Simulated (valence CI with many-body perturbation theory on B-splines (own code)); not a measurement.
# Energy levels of Rg³⁸⁺

Computed by valence CI with perturbative core correlation (CI+MBPT): five valence electrons over a frozen Dirac-Fock core [Xe] 4f14, radial functions for each j: 7 s, 7 p, 8 d, 6 f, 4 g, 1 h, with the one-electron correlation potential Σ1 (screened to all orders), the two-electron term Σ2, the three-electron term Σ3, Breit, model QED; selected single and double excitations, second order for the rest, scaled by the run's own slope (own B-spline code, finite nucleus).

No measured spectrum was set against this ion. As an estimate, large intervals hold to a few tenths of a per cent, small ones and those within an open d or f shell to about a per cent. Excitations out of the core, of the other parity, are not computed and may begin above about 128 eV (a cautious bound); beyond it only levels of the ground parity were kept, without lifetimes. The start configuration was taken from a lighter ion of the sequence.

Levels 1 to 37 of 37, with energies above the lowest level, (5d3/2^4 5d5/2) J=5/2. "Leading %" is the weight of the configuration and term that name the level; weights of strongly mixed levels are sums over their largest components and can fall short. In the jj column 3d3/2^4 stands for four electrons in 3d with j = 3/2. Lifetimes count E1, E2, E3, M1 and M2 decay at the calculated energies, and are blank where another channel may lead or the interval is too uncertain; long ones can be off by a factor of two.

| No. | Configuration | Term | J | E (cm⁻¹) | Leading % | g | Lifetime | Second component | Leading jj |
| --- | --- | --- | --- | --- | --- | --- | --- | --- | --- |
| 1 | 5d⁵ | ²D | 5/2 | 0 | 27 | 1.242 |  | 22 % 5d⁵ ⁴P | 5d3/2^4 5d5/2 (99 %) |
| 2 | 5d⁵ | ⁶S | 5/2 | 265140 | 31 | 1.330 | 1.79 μs | 23 % 5d⁵ ⁴P | 5d3/2^3 5d5/2^2 (98 %) |
| 3 | 5d⁵ | ⁴G | 7/2 | 294420 | 29 | 1.176 | 3.91 μs | 25 % 5d⁵ ²F | 5d3/2^3 5d5/2^2 (99 %) |
| 4 | 5d⁵ | ⁴D | 3/2 | 298550 | 38 | 1.127 | 1.91 μs | 26 % 5d⁵ ⁴P | 5d3/2^3 5d5/2^2 (99 %) |
| 5 | 5d⁵ | ²H | 11/2 | 301990 | 46 | 1.097 |  | 28 % 5d⁵ ⁴G | 5d3/2^3 5d5/2^2 (99 %) |
| 6 | 5d⁵ | ²G | 9/2 | 313390 | 36 | 1.134 | 1.13 ms | 23 % 5d⁵ ⁴F | 5d3/2^3 5d5/2^2 (99 %) |
| 7 | 5d⁵ | ²D | 5/2 | 322330 | 39 | 1.124 | 91.3 μs | 22 % 5d⁵ ²F | 5d3/2^3 5d5/2^2 (98 %) |
| 8 | 5d⁵ | ²F | 7/2 | 332630 | 40 | 1.060 | 111 μs | 37 % 5d⁵ ²G | 5d3/2^3 5d5/2^2 (99 %) |
| 9 | 5d⁵ | ²S | 1/2 | 332850 | 36 | 1.720 | 334 μs | 33 % 5d⁵ ⁴P | 5d3/2^3 5d5/2^2 (97 %) |
| 10 | 5d⁵ | ²D | 3/2 | 378810 | 66 | 0.810 | 25.6 μs | 17 % 5d⁵ ⁴F | 5d3/2^3 5d5/2^2 (97 %) |
| 11 | 5d⁵ | ⁶S | 5/2 | 556350 | 39 | 1.346 | 940 ns | 25 % 5d⁵ ²D | 5d3/2^2 5d5/2^3 (97 %) |
| 12 | 5d⁵ | ⁴D | 7/2 | 579980 | 52 | 1.214 | 1.61 μs | 42 % 5d⁵ ⁴G | 5d3/2^2 5d5/2^3 (99 %) |
| 13 | 5d⁵ | ⁴G | 11/2 | 584900 | 51 | 1.099 | 2.40 μs | 48 % 5d⁵ ²I | 5d3/2^2 5d5/2^3 (99 %) |
| 14 | 5d⁵ | ⁴G | 9/2 | 587990 | 65 | 1.147 | 2.40 μs | 34 % 5d⁵ ²G | 5d3/2^2 5d5/2^3 (99 %) |
| 15 | 5d⁵ | ⁴D | 1/2 | 596570 | 79 | 0.422 | 1.29 μs | 19 % 5d⁵ ²S | 5d3/2^2 5d5/2^3 (99 %) |
| 16 | 5d⁵ | ²I | 13/2 | 601150 | 100 | 1.073 | 12.0 μs |  | 5d3/2^2 5d5/2^3 (100 %) |
| 17 | 5d⁵ | ⁴P | 3/2 | 602980 | 54 | 1.163 | 1.00 μs | 36 % 5d⁵ ⁴F | 5d3/2^2 5d5/2^3 (99 %) |
| 18 | 5d⁵ | ²F | 5/2 | 604640 | 42 | 1.020 | 1.74 μs | 33 % 5d⁵ ⁴D | 5d3/2^2 5d5/2^3 (99 %) |
| 19 | 5d⁵ | ²H | 9/2 | 621430 | 52 | 1.109 | 1.57 μs | 48 % 5d⁵ ⁴F | 5d3/2^2 5d5/2^3 (100 %) |
| 20 | 5d⁵ | ²G | 7/2 | 625850 | 61 | 0.989 | 4.90 μs | 36 % 5d⁵ ²F | 5d3/2^2 5d5/2^3 (99 %) |
| 21 | 5d⁵ | ⁴F | 5/2 | 628650 | 66 | 1.057 | 1.44 μs | 26 % 5d⁵ ²D | 5d3/2^2 5d5/2^3 (99 %) |
| 22 | 5d⁵ | ²D | 3/2 | 629020 | 81 | 0.871 | 3.69 μs | 17 % 5d⁵ ⁴D | 5d3/2^2 5d5/2^3 (97 %) |
| 23 | 5d⁵ | ⁴P | 1/2 | 644620 | 50 | 1.743 | 2.07 μs | 44 % 5d⁵ ²P | 5d3/2^2 5d5/2^3 (95 %) |
| 24 | 5d⁵ | ²G | 7/2 | 647910 | 49 | 1.033 | 2.97 μs | 31 % 5d⁵ ²F | 5d3/2^2 5d5/2^3 (98 %) |
| 25 | 5d⁵ | ²G | 9/2 | 669070 | 81 | 1.106 | 5.47 μs | 10 % 5d⁵ ²H | 5d3/2^2 5d5/2^3 (99 %) |
| 26 | 5d⁵ | ²P | 3/2 | 701710 | 74 | 1.184 | 5.12 μs | 23 % 5d⁵ ²D | 5d3/2^2 5d5/2^3 (99 %) |
| 27 | 5d⁵ | ²D | 5/2 | 714790 | 82 | 1.182 | 3.30 μs | 9 % 5d⁵ ²F | 5d3/2^2 5d5/2^3 (98 %) |
| 28 | 5d⁵ | ⁴P | 5/2 | 877880 | 33 | 1.265 | 647 ns | 25 % 5d⁵ ²F | 5d3/2 5d5/2^4 (98 %) |
| 29 | 5d⁵ | ²F | 7/2 | 902640 | 28 | 1.186 | 934 ns | 26 % 5d⁵ ⁴F | 5d3/2 5d5/2^4 (99 %) |
| 30 | 5d⁵ | ⁴D | 3/2 | 907960 | 33 | 1.032 | 756 ns | 27 % 5d⁵ ²D | 5d3/2 5d5/2^4 (99 %) |
| 31 | 5d⁵ | ²H | 11/2 | 910430 | 53 | 1.079 | 1.22 μs | 26 % 5d⁵ ²I | 5d3/2 5d5/2^4 (99 %) |
| 32 | 5d⁵ | ²G | 9/2 | 924040 | 48 | 1.122 | 1.31 μs | 20 % 5d⁵ ⁴F | 5d3/2 5d5/2^4 (99 %) |
| 33 | 5d⁵ | ²D | 5/2 | 934660 | 55 | 1.114 | 1.21 μs | 23 % 5d⁵ ²F | 5d3/2 5d5/2^4 (98 %) |
| 34 | 5d⁵ | ²G | 7/2 | 942450 | 47 | 1.029 | 1.29 μs | 37 % 5d⁵ ²F | 5d3/2 5d5/2^4 (99 %) |
| 35 | 5d⁵ | ²S | 1/2 | 954600 | 39 | 1.436 | 1.28 μs | 39 % 5d⁵ ²P | 5d3/2 5d5/2^4 (97 %) |
| 36 | 5d⁵ | ²D | 3/2 | 997960 | 73 | 0.851 | 1.07 μs | 15 % 5d⁵ ²P | 5d3/2 5d5/2^4 (98 %) |
| 37 | 5d⁵ | ²D | 5/2 | 1220200 | 34 | 1.169 |  | 24 % 5d⁵ ²F | 5d5/2^5 (98 %) |

The ionisation energy to 5d⁴ ³P0 of the next ion comes out as 1348.6 eV. All 37 levels together are meant to be complete up to 1033700 cm⁻¹.

Timing: the calculation behind this took 9.1 min of wall time on one thread of Intel Xeon at 2.3 GHz. The host was shared, so the time is rough.
